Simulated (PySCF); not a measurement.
The PySCF input:
```python
from pyscf import gto, scf, dft

mol = gto.Mole()
mol.atom = '''
    N    -0.002148    0.000375    1.319852
    C     0.002278   -0.000398   -1.399618
    C     0.014711    1.134855    0.662254
    C    -0.016868   -1.134478    0.662848
    C    -0.015410   -1.193668   -0.735457
    C     0.017805    1.193250   -0.736081
    H     0.026340    2.039951    1.254501
    H    -0.043982   -2.943997    1.848289
    H    -0.027889   -2.149059   -1.235791
    H     0.031913    2.148356   -1.236915
'''
mol.basis = '3-21g'
mol.charge = 0
mol.spin = 1
mol.verbose = 4
mol.build()

mf = dft.UKS(mol)
mf.xc = 'm062x'
mf.kernel()
mf.analyze()
```

Problem. What does this run give for the dipole moment, <S^2>, number of basis functions, HOMO energy, total energy?

Solution. 
The dipole moment comes out as 2.00 D and the <S^2> is 1.151. The number of basis functions is 62 and the HOMO energy comes out as -8.17 eV. The total energy is -245.955481 Ha.

The molecule is a 4-pyridyl radical with one C–H bond next to the nitrogen stretched to twice its length, not a relaxed structure. The <S^2> lies well above that of a pure doublet, so the state is spin-contaminated. These values belong to the state on which the SCF converged, which isn't shown to be the lowest.
